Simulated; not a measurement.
The seaborgium ion Sg6+, 100 electrons, occupied as [Rn] 5f13 7p1 (not the ground configuration). All-electron calculation, scalar-relativistic Kohn-Sham, r2SCAN, spin-polarised, spherical densities, finite nucleus; open shells are filled with parallel spins first (spin-orbit coupling, left out, can overturn this in heavy ions); meta-GGA in the generalised Kohn-Sham scheme; Fermi nuclear charge, rms radius 5.97 fm (estimated from 0.836 A^(1/3) + 0.57 fm). Program: a radial shooting solver on a logarithmic mesh with Libxc functionals.

Normalised radial functions P(r) = r R(r), r in bohr:

```
   r/bohr * 6s up, o 6p down (the largest magnitude, 1.14, reaches the edge; | marks zero, & curves that meet)
 0.001633                             o   *
 0.002231                             o   *
 0.003048                             |o  *
 0.004164                             |o  *
 0.005643                             |o  *
 0.007709                             | o*
  0.01053                             |* o
  0.01439                           * |   o
  0.01966                         *   |    o
  0.02664                       *     |    o
  0.03639                        *    |  o
  0.04972                             &
  0.06793                        o    |     *
  0.09206                      o      |       *
   0.1258                          o  |*
   0.1718                   *         |     o
   0.2347                     *       |        o
   0.3207                            o|       *
   0.4346                o            |               *
   0.5937                     o      *|
   0.8111      *                      |           o
    1.108  *                          |                        o
    1.514              *              |                    o
    2.052                         *   |         o
    2.803                            *| o
    3.829                             &
    5.231                             &
    7.147                             &
```

6s up: eigenvalue -170.92 eV, 5 radial nodes at r = 0.0116, 0.0497, 0.129, 0.280, 0.590 bohr, <r> = 1.06 bohr, 90 % of the charge inside 1.49 bohr. 6p down: eigenvalue -115.88 eV, 4 radial nodes at r = 0.0490, 0.139, 0.312, 0.680 bohr, <r> = 1.29 bohr, 90 % of the charge inside 1.82 bohr.

The run behind this took 0.31 s on one thread (processor not recorded).
